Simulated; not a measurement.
Exchange energies: the exact (Fock) value of the Kohn-Sham orbitals and density-functional approximations, in hartree. Species: Mc [Rn] 5f14 6d10 7s2 7p3; Rg [Rn] 5f14 6d10 7s1; Re [Xe] 4f14 5d5 6s2; Cd+ [Kr] 4d10 5s1. Method: non-relativistic Kohn-Sham, exchange-only B88, spin-polarised, spherical densities, point nucleus; computed with a radial shooting solver on a logarithmic mesh with Libxc functionals. Every spin shell is full or empty, so the densities are truly spherical. Functionals are evaluated on that one density, not self-consistently.

functional,Mc,Rg,Re,Cd+
exact,-620.405,-586.847,-309.874,-148.609
LDA,-600.20,-567.52,-298.06,-141.31
B88,-620.47,-586.98,-310.43,-148.68
PBEsol,-610.57,-577.49,-304.49,-145.22
PW91,-620.38,-586.90,-310.37,-148.63
PW86,-617.08,-583.81,-309.11,-148.38
OPTX,-634.46,-600.01,-315.84,-150.41
WC,-616.89,-583.54,-308.23,-147.34
SOGGA,-610.54,-577.46,-304.47,-145.20
G96,-623.16,-589.51,-311.64,-149.15
EV93,-616.50,-583.25,-308.70,-148.24
APBE,-621.27,-587.76,-311.03,-149.11
revTPSS,-614.81,-581.59,-307.38,-147.29
MVS,-620.34,-586.89,-310.30,-148.74

Time and hardware: 4 timed runs behind this took 0.31 to 0.54 s of wall time each, on one thread (processor not recorded).
